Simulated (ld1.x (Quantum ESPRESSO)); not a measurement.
**Varying the RRKJ potential for Re**

Base potential:

- Element: Re (Z = 75)
- Generator: ld1.x (Quantum ESPRESSO) 7.5
- Type: norm-conserving RRKJ (Kleinman–Bylander form)
- Functional: LDA (PZ)
- Relativity: scalar-relativistic
- Frozen core: [Xe] 4f14
- Valence charge: 7
- Reference configuration: 5d5 6s2 6p0
- Partial waves: 6s (bound): rc 2.35 bohr; 6p (bound, empty): rc 3.75 bohr; 5d (bound): rc 1.35 bohr
- Local potential: the d channel
- Core correction: Bessel-smoothed model core inside 0.65 bohr
- rho0: 0.01

Cutoffs, loose and tight: the cutoffs (Ry, on a coarse ladder) from which the occupation-weighted sum of valence levels, in a spherical-Bessel basis at the reference potential, stays within 10 and 1 mRy of its value at 400 Ry. They do not see the model core or the augmentation charge, which bear on the density cutoff. Test errors are all-electron minus pseudo excitation energies from the reference, over the configurations 5d5 6s1 6p0; 5d5 6s0 6p0; 5d4 6s0 6p0; 5d4 6s2 6p1; 5d5 6s0 6p1; 5d5.5 6s1.5 6p0; 5d5 6s1 6p1 (two spin-polarised tests are not counted in the largest error). A dash means not determined; rows that change the core or the reference have their own tests. The largest error is taken over the tests solved by every variant that gives reliable tests at all: 5d4 6s0 6p0; 5d5 6s0 6p0; 5d5 6s1 6p0; 5d5.5 6s1.5 6p0.

A true bound ghost makes a file unfit for plane-wave use even where its test errors are small: the radial tests pick states by their node count and pass the ghost by. Where a test does run into it, the solver fails or the error is huge.

| change | outcome | cutoff, loose | cutoff, tight | bound ghosts | largest test error (meV) |
| --- | --- | --- | --- | --- | --- |
| base | generated | 35 Ry | 50 Ry | s, p | -85 |
| type PAW; waves now 6s (bound): rcut 2.05, rcutus 2.35 bohr; 6s channel at 0.65 Ry: rcut 2.05, rcutus 2.35 bohr; 6p (bound): rcut 3.25, rcutus 3.75 bohr; 6p channel at 2.2 Ry: rcut 3.25, rcutus 3.75 bohr; 5d (bound): rcut 1.15, rcutus 1.35 bohr; 5d channel at 0.35 Ry: rcut 1.15, rcutus 1.35 bohr; local potential all-electron potential smoothed inside 2.05 bohr (lloc = -2); augmentation GAUSS, radius 1.00 bohr; rho0 0 | failed: new_paw_hamiltonian: negative rho | – | – | – | – |
| core [Kr] 4d10 4f14, valence charge 15; reference 5s2 5p6 5d6 6s1 6p0; waves now 5s (bound): rc 1.35 bohr; 5p (bound): rc 1.95 bohr; 5d (bound): rc 1.70 bohr; core correction Bessel-smoothed model core, default radius (core density twice the valence density) | failed: run_pseudo: Errors in PS-KS equation | – | – | – | – |
| local potential the p channel | generated | 80 Ry | 100 Ry | none | -281 |
| all radii but the core radius scaled by about 0.88 (s 2.08, p 3.30, d 1.18 bohr) | failed: compute_chi: n is too large | – | – | – | – |
| wave 6p (bound): rc 3.75 bohr becomes 6p (bound): rc 4.10 bohr | generated | 35 Ry | 50 Ry | s, p | -85 |

(1) What comes out with this change to the base: reference 5d5 6s1.75 6p0.25?

Results:

(1) outcome: generated; cutoff, loose: 35 Ry; cutoff, tight: 50 Ry; bound ghosts: s, p; largest test error (meV): -50 over the solved tests; 2 of 9 tests not solved or not reliable.

Time and hardware: 7 timed runs behind this (3 unconverged or failed) lasted 0.11 to 2.9 s of wall time each (median 1.7 s), on one thread (processor not recorded).
